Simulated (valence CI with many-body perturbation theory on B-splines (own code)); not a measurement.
## E1 transitions of Fr⁷²⁺

Calculated by configuration interaction combined with many-body perturbation theory (CI+MBPT): five valence electrons over a frozen Dirac-Fock core [Ne], a basis of 11 s, 11 p, 10 d, 8 f, 5 g, 2 h functions for each j, with the one-electron correlation potential Σ1 (screened to all orders), the two-electron term Σ2, the three-electron term Σ3, Breit, model QED; selected single and double excitations, second order for the rest, scaled by the run's own slope (own B-spline code, finite nucleus).

The last digits are not significant, and no measured levels were compared; by estimate large intervals hold to a few tenths of a per cent, small ones and those within an open d or f shell to about a per cent. Among the levels kept, up to 3300 cm⁻¹ of a level comes from second order outside the variational space, and about a tenth of that is noise between levels of different J, which matters for small intervals.

Lines 101 to 150 of 579 in falling wavelength, among levels below 19639 × 10³ cm⁻¹, chosen from the strongest by gf and those to the six lowest levels. Wavelengths and rates use the calculated energies. Electric multipoles are in the length gauge, E1 and E2 with the static RPA response of the core. Weak lines are less certain than strong ones. Lines between different terms over intervals too small for the method are left out, as are lines whose strength nearly cancels. The highest levels of a list are the least certain.

Levels are named by their leading jj configuration (3d3/2^4 stands for four electrons in 3d with j = 3/2), which in mixed levels can hold well under half, so a name can repeat and another be missing. Letters in brackets count levels of one name in rising energy.

| λ vac (Å) | Upper | Lower | A (s⁻¹) | S (a.u.) |
| --- | --- | --- | --- | --- |
| 27.50 | (3s^2 3p1/2 3d5/2^2) J=3/2 | (3s^2 3p1/2 3p3/2 3d5/2) J=1/2 | 3.09e+11 | 1.27e-02 |
| 27.38 | (3s 3p1/2^2 3p3/2 3d5/2) J=3/2 [a] | (3s 3p1/2^2 3p3/2^2) J=3/2 | 1.77e+11 | 7.18e-03 |
| 27.30 | (3s^2 3p3/2 3d3/2 3d5/2) J=9/2 [a] | (3s^2 3p3/2^2 3d3/2) J=7/2 | 5.08e+10 | 5.10e-03 |
| 27.29 | (3s^2 3p1/2 3p3/2 3d5/2) J=3/2 [a] | (3s^2 3p1/2 3p3/2^2) J=5/2 | 4.96e+10 | 1.99e-03 |
| 27.18 | (3s^2 3p1/2 3d5/2^2) J=9/2 | (3s^2 3p1/2 3p3/2 3d5/2) J=7/2 [b] | 8.28e+11 | 8.21e-02 |
| 27.18 | (3s 3p1/2^2 3d5/2^2) J=7/2 | (3s 3p1/2^2 3p3/2 3d5/2) J=5/2 [b] | 6.26e+11 | 4.96e-02 |
| 27.16 | (3s^2 3p1/2 3d5/2^2) J=7/2 | (3s^2 3p1/2 3p3/2 3d5/2) J=5/2 [b] | 9.31e+11 | 7.37e-02 |
| 27.14 | (3s^2 3p1/2 3d5/2^2) J=5/2 | (3s^2 3p1/2 3p3/2 3d5/2) J=3/2 [b] | 3.33e+11 | 1.97e-02 |
| 27.10 | (3s 3p1/2 3p3/2^2 3d5/2) J=7/2 [b] | (3s 3p1/2 3p3/2^3) J=5/2 | 8.21e+10 | 6.45e-03 |
| 27.04 | (3s^2 3p1/2 3p3/2 3d5/2) J=5/2 [a] | (3s^2 3p1/2 3p3/2^2) J=5/2 | 2.56e+11 | 1.50e-02 |
| 26.99 | (3s^2 3p3/2 3d3/2 3d5/2) J=3/2 [a] | (3s^2 3p3/2^2 3d3/2) J=1/2 | 1.73e+11 | 6.71e-03 |
| 26.94 | (3s 3p1/2^2 3d5/2^2) J=3/2 | (3s 3p1/2^2 3p3/2 3d5/2) J=3/2 [b] | 2.23e+11 | 8.61e-03 |
| 26.94 | (3s 3p1/2^2 3d3/2 3d5/2) J=3/2 [b] | (3s 3p1/2^2 3p3/2 3d3/2) J=1/2 [b] | 1.67e+11 | 6.44e-03 |
| 26.94 | (3s^2 3p3/2 3d3/2 3d5/2) J=5/2 [b] | (3s^2 3p3/2^2 3d3/2) J=3/2 [a] | 1.30e+11 | 7.51e-03 |
| 26.91 | (3s^2 3p1/2 3d3/2 3d5/2) J=7/2 [a] | (3s^2 3p1/2 3p3/2 3d3/2) J=7/2 | 1.36e+11 | 1.04e-02 |
| 26.82 | (3s^2 3p3/2 3d3/2 3d5/2) J=3/2 [a] | (3s^2 3p3/2^2 3d3/2) J=3/2 [a] | 1.58e+11 | 6.01e-03 |
| 26.74 | (3s 3p1/2^2 3d5/2^2) J=3/2 | (3s 3p1/2^2 3p3/2 3d5/2) J=5/2 [b] | 1.33e+11 | 5.00e-03 |
| 26.65 | (3s^2 3p1/2 3d3/2 3d5/2) J=5/2 [b] | (3s^2 3p1/2 3p3/2 3d3/2) J=3/2 [b] | 5.53e+11 | 3.10e-02 |
| 26.60 | (3s^2 3p3/2 3d3/2 3d5/2) J=1/2 [a] | (3s^2 3p3/2^2 3d3/2) J=1/2 | 2.59e+11 | 4.82e-03 |
| 26.60 | (3s 3p1/2^2 3d3/2 3d5/2) J=7/2 [b] | (3s 3p1/2^2 3p3/2 3d3/2) J=5/2 [b] | 3.63e+11 | 2.70e-02 |
| 26.58 | (3s 3p1/2^2 3d5/2^2) J=3/2 | (3s 3p1/2^2 3p3/2 3d5/2) J=1/2 | 2.99e+11 | 1.11e-02 |
| 26.54 | (3s 3p1/2^2 3d5/2^2) J=9/2 | (3s 3p1/2^2 3p3/2 3d5/2) J=7/2 [a] | 5.88e+11 | 5.43e-02 |
| 26.52 | (3s 3p1/2 3p3/2^2 3d5/2) J=3/2 [c] | (3s 3p1/2 3p3/2^3) J=1/2 | 1.61e+11 | 5.92e-03 |
| 26.52 | (3s 3p1/2^2 3d3/2 3d5/2) J=1/2 | (3s 3p1/2^2 3p3/2 3d3/2) J=1/2 [b] | 4.34e+11 | 7.99e-03 |
| 26.51 | (3s^2 3p1/2 3d5/2^2) J=5/2 | (3s^2 3p1/2 3p3/2 3d5/2) J=7/2 [b] | 1.91e+11 | 1.05e-02 |
| 26.50 | (3s 3p1/2^2 3d3/2 3d5/2) J=5/2 [b] | (3s 3p1/2^2 3p3/2 3d3/2) J=3/2 [b] | 2.88e+11 | 1.59e-02 |
| 26.49 | (3s 3p1/2 3p3/2^2 3d5/2) J=3/2 [b] | (3s 3p1/2 3p3/2^3) J=5/2 | 3.42e+11 | 1.26e-02 |
| 26.48 | (3s^2 3p1/2 3p3/2 3d5/2) J=3/2 [a] | (3s^2 3p1/2 3p3/2^2) J=3/2 | 3.98e+11 | 1.46e-02 |
| 26.48 | (3s^2 3p3/2 3d3/2 3d5/2) J=5/2 [b] | (3s^2 3p3/2^2 3d3/2) J=5/2 | 2.28e+11 | 1.25e-02 |
| 26.31 | (3s^2 3p3/2 3d3/2 3d5/2) J=7/2 [b] | (3s^2 3p3/2^2 3d3/2) J=7/2 | 4.50e+11 | 3.24e-02 |
| 26.29 | (3s 3p1/2 3p3/2^2 3d5/2) J=5/2 [a] | (3s 3p1/2 3p3/2^3) J=3/2 [a] | 1.74e+11 | 9.34e-03 |
| 26.26 | (3s 3p1/2^2 3p3/2 3d5/2) J=5/2 [a] | (3s 3p1/2^2 3p3/2^2) J=5/2 | 4.25e+11 | 2.28e-02 |
| 26.25 | (3s^2 3p3/2 3d3/2 3d5/2) J=5/2 [b] | (3s^2 3p3/2^2 3d3/2) J=7/2 | 9.72e+10 | 5.21e-03 |
| 26.25 | (3s^2 3p1/2 3p3/2 3d5/2) J=5/2 [a] | (3s^2 3p1/2 3p3/2^2) J=3/2 | 1.50e+11 | 8.04e-03 |
| 26.25 | (3s^2 3p1/2^2 3d5/2) J=5/2 | (3s^2 3p1/2^2 3p3/2) J=3/2 | 5.99e+11 | 3.21e-02 |
| 26.23 | (3s 3p1/2^2 3d5/2^2) J=7/2 | (3s 3p1/2^2 3p3/2 3d5/2) J=7/2 [b] | 2.86e+11 | 2.04e-02 |
| 26.16 | (3s 3p1/2 3p3/2^2 3d5/2) J=1/2 [c] | (3s 3p1/2 3p3/2^3) J=3/2 [b] | 4.06e+11 | 7.17e-03 |
| 26.12 | (3s^2 3p1/2 3d3/2 3d5/2) J=5/2 [a] | (3s^2 3p1/2 3p3/2 3d3/2) J=3/2 [a] | 4.09e+11 | 2.16e-02 |
| 26.10 | (3s^2 3p1/2 3p3/2 3d5/2) J=3/2 [b] | (3s^2 3p1/2 3p3/2^2) J=1/2 | 6.14e+11 | 2.16e-02 |
| 26.10 | (3s^2 3p3/2 3d3/2 3d5/2) J=3/2 [b] | (3s^2 3p3/2^2 3d3/2) J=3/2 [b] | 6.44e+11 | 2.26e-02 |
| 26.10 | (3s 3p1/2^2 3p3/2 3d5/2) J=1/2 | (3s 3p1/2^2 3p3/2^2) J=1/2 | 6.40e+11 | 1.12e-02 |
| 26.08 | (3s^2 3p1/2 3d3/2 3d5/2) J=7/2 [a] | (3s^2 3p1/2 3p3/2 3d3/2) J=5/2 [a] | 5.11e+11 | 3.58e-02 |
| 26.01 | (3s^2 3p1/2 3d3/2 3d5/2) J=3/2 [b] | (3s^2 3p1/2 3p3/2 3d3/2) J=3/2 [b] | 1.51e+11 | 5.24e-03 |
| 26.00 | (3s 3p1/2 3p3/2^2 3d5/2) J=1/2 [c] | (3s 3p1/2 3p3/2^3) J=1/2 | 5.06e+11 | 8.78e-03 |
| 25.98 | (3s^2 3p1/2 3d3/2 3d5/2) J=9/2 | (3s^2 3p1/2 3p3/2 3d3/2) J=7/2 | 6.52e+11 | 5.64e-02 |
| 25.96 | (3s^2 3p1/2 3d5/2^2) J=7/2 | (3s^2 3p1/2 3p3/2 3d5/2) J=5/2 [a] | 7.31e+10 | 5.05e-03 |
| 25.96 | (3s 3p1/2^2 3d3/2 3d5/2) J=3/2 [b] | (3s 3p1/2^2 3p3/2 3d3/2) J=3/2 [b] | 3.22e+11 | 1.11e-02 |
| 25.94 | (3s 3p1/2^2 3d3/2 3d5/2) J=7/2 [a] | (3s 3p1/2^2 3p3/2 3d3/2) J=5/2 [a] | 4.74e+11 | 3.27e-02 |
| 25.89 | (3s^2 3p1/2 3p3/2 3d5/2) J=1/2 | (3s^2 3p1/2 3p3/2^2) J=1/2 | 8.56e+11 | 1.46e-02 |
| 25.87 | (3s 3p1/2 3p3/2^2 3d5/2) J=3/2 [a] | (3s 3p1/2 3p3/2^3) J=3/2 [a] | 5.07e+11 | 1.73e-02 |

Time and hardware: the calculation behind this took 2.7 min on one thread of Arm Neoverse V1. The host was shared, so the time is rough.
